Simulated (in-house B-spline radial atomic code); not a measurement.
The outermost shell (largest non-relativistic mean radius) with and without relativity; Dirac values are averaged over j. Computed with a B-spline radial code for spherical atoms: non-relativistic Hartree-Fock and Dirac-Hartree-Fock, averages of the configuration (point nuclei without relativity, finite nuclei with it).

For ions that NIST doesn't list, the configuration is carried over from the isoelectronic series.

```csv
ion,configuration,outermost shell,radius non-relativistic (bohr),radius Dirac (bohr),radius change (%),level non-relativistic (eV),level Dirac (eV),spin-orbit splitting (eV)
Mg6+,[He] 2s2 2p2,2s,0.60964,0.6082,-0.23562,-247.198,-247.74,-
Ge6+,[Ar] 3d8,?,?,?,?,?,?,?
Cd6+,[Kr] 4d6,4d,1.0739,1.0795,0.5191,-109.820,-108.77,0.94878
Db6+,[Rn] 5f13,?,?,?,?,?,?,?
Cn6+,[Rn] 5f14 6d5 7s1,7s,2.355,1.9531,-17.067,-63.489,-77.865,-
```

**Question.** Fill in the row of Ge6+.

**Answer.** outermost shell: 3d; radius non-relativistic (bohr): 0.65059; radius Dirac (bohr): 0.65237; radius change (%): 0.27361; level non-relativistic (eV): -150.121; level Dirac (eV): -149.31; spin-orbit splitting (eV): 0.70811.

**Question.** Fill in the row of Db6+.

**Answer.** outermost shell: 6p; radius non-relativistic (bohr): 1.4267; radius Dirac (bohr): 1.32; radius change (%): -7.478; level non-relativistic (eV): -107.157; level Dirac (eV): -117.1; spin-orbit splitting (eV): 27.663.

Cost: 10 timed runs behind this needed 0.03 to 1.9 s of wall time each (median 0.3 s), on one thread (processor not recorded).
